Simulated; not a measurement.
Reactions of F₂H₄N₂Sn, SMILES `[NH2][Sn]([NH2])([F])[F]`.

Isolated molecules relaxed with PBE0-D4/def2-TZVP; ΔE leaves out vibrations. CBS: MP2 limit from def2 TZ/QZ plus the TZ coupled-cluster correction, frozen cores. This one scheme is used for every species, atoms too. Functionals use def2-TZVPP. Open shells (•) are unrestricted, without spin–orbit coupling. Spin–orbit coupling would lower the free atoms: a little for F; strongly for Sn. Elements past krypton have def2 core potentials. Bonds to Se, Sn are less sure, by a few kJ/mol each and by 10 to 20 or more in all where they break to atoms, as the def2 sets lack core-valence functions. Scalar relativity is left out up to krypton. Each species was taken in one conformer, which may not be the lowest.

| reaction | revPBE-D4 (kJ/mol) | CCSD(T)/CBS(def2) (kJ/mol) |
| --- | --- | --- |
| `[NH2][Sn]([NH2])([F])[F]` + H–F → `[NH2][Sn]([F])([F])[F]` + NH₃ | -37 | -32 |
| `[NH2][Sn]([NH2])([F])[F]` → 2 F• + 4 H• + 2 N• + Sn• | 2951 | 3013 |
| `[NH2][Sn]([NH2])([F])[F]` → `[F][Sn][F]` + `NN` | 102 | 146 |
| `[NH2][Sn]([NH2])([F])[F]` + H₂Se → `[NH2][Sn]([F])([F])[SeH]` + NH₃ | -77 | -75 |
| `[NH2][Sn]([NH2])([F])[F]` + CH₃OH → `C[O][Sn]([NH2])([F])[F]` + NH₃ | -13 | -14 |
| `[NH2][Sn]([NH2])([F])[F]` → F₂ + `[NH2][Sn][NH2]` | 580 | 653 |
| `[NH2][Sn]([NH2])([F])[F]` + NH₃ → `[NH2][Sn]([NH2])([NH2])[F]` + H–F | 56 | 52 |

Largest T1 diagnostic: 0.017, for `[F][Sn][F]`.

Wall times of runs on species here (2 to 11 atoms): revPBE-D4/def2-TZVPP single point (13 runs), 0.15 to 3.1 s each on 2 to 4 threads; PBE0-D4/def2-TZVP vibrational analysis (13 runs), 1.2 s to 2.3 min each on 2 to 4 threads, plus one NVIDIA H100 GPU for one of the runs. They ran on various AMD EPYC and Arm Neoverse processors (where recorded). Some hosts and some GPUs were shared with other jobs. The program was a development build.
